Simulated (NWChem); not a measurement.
System: BNH$_{6}$O; SMILES of its parts BO.N

Here is an NWChem input.

```
start job
memory heap 200 mb stack 900 mb global 1100 mb
geometry units angstroms noautoz
  B     -0.605960     0.247953    -0.003586
  H     -1.272085     0.179063     1.029794
  H     -1.278536     0.183968    -1.036660
  O      0.426502     1.232362     0.031792
  H      0.508094     1.673416    -0.814834
  N      0.191342    -1.236085     0.029664
  H      0.776214    -1.373571    -0.795794
  H     -0.465866    -2.013575     0.099319
  H      0.802102    -1.253937     0.847772
end
basis spherical
  * library def2-svp
end
dft
  xc r2scan
  iterations 150
  mulliken
end
task dft energy
```

Output (shortened):

```
             Northwest Computational Chemistry Package (NWChem) 7.3.0
             --------------------------------------------------------

 C1  symmetry detected

                             Geometry "geometry" -> ""
                             -------------------------

 Output coordinates in angstroms (scale by  1.889725989 to convert to a.u.)

  No.       Tag          Charge          X              Y              Z
 ---- ---------------- ---------- -------------- -------------- --------------
    1 B                    5.0000    -0.65007709     0.21640926     0.01203638
    2 H                    1.0000    -1.30963107     0.08029588     1.04296037
    3 H                    1.0000    -1.31924493     0.14213952    -1.02256154
    4 O                    8.0000     0.32351480     1.25777820     0.07496525
    5 H                    1.0000     0.37816848     1.72614297    -0.75906645
    6 N                    7.0000     0.23211932    -1.21915103     0.00422752
    7 H                    1.0000     0.82283477    -1.29947388    -0.82460423
    8 H                    1.0000    -0.37872368    -2.03514250     0.05211927
    9 H                    1.0000     0.84402824    -1.22417669     0.82165604

 Effective nuclear repulsion energy (a.u.)      78.0849163922

                                 NWChem DFT Module
                                 -----------------

 Summary of "ao basis" -> "ao basis" (spherical)
 ------------------------------------------------------------------------------
       Tag                 Description            Shells   Functions and Types
 ---------------- ------------------------------  ------  ---------------------
 B                          def2-svp                 6       14   3s2p1d
 H                          def2-svp                 3        5   2s1p
 O                          def2-svp                 6       14   3s2p1d
 N                          def2-svp                 6       14   3s2p1d

            General Information
            -------------------
          SCF calculation type: DFT
          Wavefunction type:  closed shell.
          No. of atoms     :     9
          No. of electrons :    26
           Alpha electrons :    13
            Beta electrons :    13
          Charge           :     0
          Spin multiplicity:     1
          Use of symmetry is: off; symmetry adaption is: off
          Maximum number of iterations: 150
          AO basis - number of functions:    72
                     number of shells:    36
          Convergence on energy requested:  1.00D-06
          Convergence on density requested:  1.00D-05
          Convergence on gradient requested:  5.00D-04

              XC Information
              --------------
                      r^2SCAN Method XC Functional
               r^2SCAN metaGGA Exchange Functional  1.000
                     r^2SCAN Correlation Potential  1.000

             Grid Information
             ----------------
          Grid used for XC integration:  medium
          Radial quadrature: Mura-Knowles
          Angular quadrature: Lebedev.
          Tag              B.-S. Rad. Rad. Pts. Rad. Cut. Ang. Pts.
          ---              ---------- --------- --------- ---------
          B                   0.85       49           8.0       434
          H                   0.35       45          11.0       434
          O                   0.60       49          10.0       434
          N                   0.65       49           9.0       434
          Grid pruning is: on
          Number of quadrature shells:   417
          Spatial weights used:  Erf1

      Superposition of Atomic Density Guess
      -------------------------------------

 Sum of atomic energies:        -156.43500417

      Non-variational initial energy
      ------------------------------

 Total energy =    -157.891519
 1-e energy   =    -366.069305
 2-e energy   =     130.092870
 HOMO         =      -0.349967
 LUMO         =       0.080232

     ---------------------------------------------
      Total Density - Mulliken Population Analysis
     ---------------------------------------------

    Atom       Charge   Shell Charges
 -----------   ------   -------------------------------------------------------
    1 B    5     4.92   1.99  0.85  0.19  1.38  0.39  0.12
    2 H    1     1.13   0.75  0.37  0.01
    3 H    1     1.12   0.74  0.37  0.01
    4 O    8     8.65   1.99  1.11  0.60  3.11  1.83  0.01
    5 H    1     0.67   0.54  0.07  0.06
    6 N    7     7.25   1.99  1.01  0.37  2.43  1.45  0.01
    7 H    1     0.75   0.59  0.12  0.04
    8 H    1     0.75   0.59  0.12  0.04
    9 H    1     0.76   0.59  0.13  0.04

   convergence    iter        energy       DeltaE   RMS-Dens  Diis-err
 ---------------- ----- ----------------- --------- --------- ---------
 d= 0,ls=0.0,diis     1   -158.1979265580 -2.36D+02  2.12D-02  5.65D-01
 d= 0,ls=0.0,diis     2   -158.1413717147  5.66D-02  1.44D-02  1.24D+00
 d= 0,ls=0.0,diis     3   -158.2628829604 -1.22D-01  1.77D-03  3.62D-02
 d= 0,ls=0.0,diis     4   -158.2662092740 -3.33D-03  4.96D-04  1.56D-03
 d= 0,ls=0.0,diis     5   -158.2663592259 -1.50D-04  1.66D-04  3.01D-04
  Resetting Diis
 d= 0,ls=0.0,diis     6   -158.2663938615 -3.46D-05  3.30D-05  1.14D-05
 d= 0,ls=0.0,diis     7   -158.2663950877 -1.23D-06  1.61D-05  6.09D-07
 d= 0,ls=0.0,diis     8   -158.2663950759  1.18D-08  7.71D-06  7.41D-07

         Total DFT energy =     -158.266395075880
      One electron energy =     -369.570634372350
           Coulomb energy =      154.954688617233
    Exchange-Corr. energy =      -21.735365712958
 Nuclear repulsion energy =       78.084916392196

 Numeric. integr. density =       25.999999894241

                       DFT Final Molecular Orbital Analysis
                       ------------------------------------

 Vector   11  Occ=2.000000D+00  E=-2.892501D-01
              MO Center= -3.4D-01,  6.9D-01,  3.5D-01, r^2= 1.8D+00
   Bfn.  Coefficient  Atom+Function         Bfn.  Coefficient  Atom+Function
  ----- ------------  ---------------      ----- ------------  ---------------
    29      0.332329  4 O  py                15      0.266903  2 H  s
    30      0.253022  4 O  pz                 4      0.244010  1 B  px
    32      0.207278  4 O  py                 6     -0.205845  1 B  pz
     9      0.176010  1 B  pz                33      0.162270  4 O  pz
    27      0.114880  4 O  s                 28      0.106997  4 O  px

 Vector   12  Occ=2.000000D+00  E=-2.270286D-01
              MO Center= -2.3D-01,  6.2D-01, -2.6D-01, r^2= 2.1D+00
   Bfn.  Coefficient  Atom+Function         Bfn.  Coefficient  Atom+Function
  ----- ------------  ---------------      ----- ------------  ---------------
    28      0.420111  4 O  px                31      0.305951  4 O  px
    20      0.289598  3 H  s                 21      0.232643  3 H  s
     6      0.199750  1 B  pz                46     -0.175092  6 N  s
    29     -0.144163  4 O  py                27      0.135934  4 O  s
    48      0.132430  6 N  py                 4      0.125160  1 B  px

 Vector   13  Occ=2.000000D+00  E=-2.036481D-01
              MO Center= -3.6D-01,  6.5D-01,  2.6D-01, r^2= 2.2D+00
   Bfn.  Coefficient  Atom+Function         Bfn.  Coefficient  Atom+Function
  ----- ------------  ---------------      ----- ------------  ---------------
    16      0.308512  2 H  s                 29     -0.289067  4 O  py
    30     -0.286574  4 O  pz                15      0.283994  2 H  s
    32     -0.235440  4 O  py                 6     -0.230408  1 B  pz
    28      0.207846  4 O  px                33     -0.199864  4 O  pz
    21     -0.163985  3 H  s                 20     -0.157372  3 H  s

 Vector   14  Occ=0.000000D+00  E= 2.716145D-02
              MO Center=  4.8D-01, -1.5D+00, -9.5D-02, r^2= 3.7D+00
   Bfn.  Coefficient  Atom+Function         Bfn.  Coefficient  Atom+Function
  ----- ------------  ---------------      ----- ------------  ---------------
    46      1.284096  6 N  s                 59     -0.755929  7 H  s
    64     -0.692833  8 H  s                 69     -0.613923  9 H  s
    45      0.308083  6 N  s                  3      0.231650  1 B  s
    51     -0.205487  6 N  py                50      0.157376  6 N  px
    48      0.155079  6 N  py                21     -0.150301  3 H  s

 Vector   15  Occ=0.000000D+00  E= 9.298534D-02
              MO Center=  3.0D-01, -6.8D-01, -4.7D-01, r^2= 5.2D+00
   Bfn.  Coefficient  Atom+Function         Bfn.  Coefficient  Atom+Function
  ----- ------------  ---------------      ----- ------------  ---------------
    59      1.064419  7 H  s                 64     -0.782449  8 H  s
    40      0.579852  5 H  s                 69     -0.509577  9 H  s
    52      0.480981  6 N  pz                27     -0.466717  4 O  s
    21      0.357318  3 H  s                 50     -0.325556  6 N  px
    49     -0.269303  6 N  pz                 7      0.228132  1 B  px

 Vector   16  Occ=0.000000D+00  E= 1.018735D-01
              MO Center=  4.2D-01, -1.5D+00,  5.7D-01, r^2= 3.0D+00
   Bfn.  Coefficient  Atom+Function         Bfn.  Coefficient  Atom+Function
  ----- ------------  ---------------      ----- ------------  ---------------
    69      1.339521  9 H  s                 64     -1.006871  8 H  s
    50     -0.481958  6 N  px                52     -0.467214  6 N  pz
    51     -0.318546  6 N  py                59     -0.279846  7 H  s
    47      0.273762  6 N  px                49      0.267610  6 N  pz
    68      0.243554  9 H  s                 63     -0.183059  8 H  s

     ---------------------------------------------
      Total Density - Mulliken Population Analysis
     ---------------------------------------------

[...]
```

Level: r2SCAN/def2-SVP. Coordinates come from a PBE0/def2-SVP optimisation.
